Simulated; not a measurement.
Compare A (`CC[SiH]1CO1`) with its isomer B (`CC(C)O[SiH]`).

Calculated with an electronic-structure code (gas phase, PBE0-D4/def2-TZVP geometries, no zero-point term in ΔE). CBS: MP2 limit from def2 TZ/QZ plus the TZ coupled-cluster correction, frozen cores. DFT in def2-TZVPP. B3LYP here is the variant with VWN-RPA as its local correlation; programs differ in this. Each species was taken in one conformer, which may not be the lowest.

A:

Z-matrix (Å, degrees):
```
C
C 1 1.529
H 1 1.092 2 111.3
H 1 1.092 2 111.2 3 -120.0
H 1 1.093 2 111.5 3 120.1
Si 2 1.858 1 112.9 3 -61.2
H 2 1.094 1 110.8 3 59.8
H 2 1.096 1 110.4 3 177.6
O 6 1.664 2 117.9 1 77.7
C 6 1.805 2 124.4 1 136.6
H 6 1.484 2 113.0 1 -60.9
H 10 1.088 6 122.3 2 161.0
H 10 1.089 6 122.0 2 -0.2
```

B:

Z-matrix (Å, degrees):
```
C
C 1 1.513
H 1 1.092 2 110.5
H 1 1.092 2 110.7 3 120.1
H 1 1.093 2 110.2 3 -120.0
C 2 1.513 1 112.7 3 59.5
O 2 1.427 1 108.5 3 179.6
H 2 1.101 1 109.2 3 -62.1
H 6 1.093 2 110.2 1 60.6
H 6 1.092 2 110.7 1 -179.6
H 6 1.092 2 110.5 1 -59.4
Si 7 1.647 2 122.5 1 118.8
H 12 1.533 7 94.3 2 180.0
```

Task: Which isomer does CCSD(T)/CBS put lower? Give the gap. (Estimate.)

Result: Computed: A, by 1.4 kcal/mol.

Task: Give E(B) − E(A) in kcal/mol with HF/def2-TZVPP, B2PLYP, CCSD(T)/def2-SVP, B3LYP, LDA (SPW92), PBE0-D4, CCSD(T)/def2-TZVPP. (Estimate.)

Result: The calculation gave: HF/def2-TZVPP -2.8, B2PLYP 1.4, CCSD(T)/def2-SVP -8.3, B3LYP 0.7, LDA (SPW92) 2.7, PBE0-D4 4.0, CCSD(T)/def2-TZVPP 0.1. The order is the other way round with HF/def2-TZVPP, CCSD(T)/def2-SVP.

Task: Does the order hold for the free energy at 298.15 K (harmonic terms from PBE0-D4)? (Estimate.)

Result: The calculation gave: Yes: G(B) − G(A) = +2.0 kcal/mol, for one conformer each. Modes under 60 cm⁻¹, often nearly free rotors, make the harmonic entropy too high.

Largest T1 diagnostic: 0.014.

At CCSD(T), def2-SVP lies −9.7 kcal/mol from the extrapolated value and def2-TZVPP −1.3 kcal/mol. The D4 term adds −0.7 kcal/mol with B3LYP and −0.4 kcal/mol with PBE0; it sums over pairs of atoms, weighted by their polarisabilities, and B3LYP, whose exchange is more repulsive, gets the larger term.

Wall times of runs on species here (13 atoms): PBE0-D4/def2-TZVPP single point (2 runs), 3.2 to 3.3 s each; CCSD(T)/def2-SVP single point (2 runs), 6.5 s each; PBE0-D4/def2-TZVP relaxation (2 runs), 27 to 35 s each; PBE0-D4/def2-TZVP vibrational analysis (2 runs), 3.1 to 3.2 min each; CCSD(T)/def2-TZVPP single point (2 runs), 3.4 to 3.6 min each. They ran on 4 threads of Arm Neoverse V1. The hosts were shared, so the times are rough. The program was a development build.
